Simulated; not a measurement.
Input:

Input:
```yaml
crystal:
  periodic: [false, false, false]
  atoms:
    - {symbol: F, position_ang: [-0.22002645, -1.07656163, 0.55314274]}
    - {symbol: O, position_ang: [0.12486585, 1.04975779, -0.56703464]}
    - {symbol: H, position_ang: [1.05379305, 1.18859440, -0.36058135]}
    - {symbol: H, position_ang: [-0.07248177, 0.10239789, -0.08142613]}
basis:
  gaussian:
    orbitals: aug-cc-pVDZ
total_charge: -1
magnetization: {spin_polarized: false}
correlation: {method: ccsd_t, electrons: outside_noble_gas}
output: {forces: true}
```

### Question
Predict the final energy.

### Answer
-175.98521 Eh (CCSD(T)/aug-cc-pVDZ). The basis has 64 functions.

It need not be the lowest isomer of its formula.
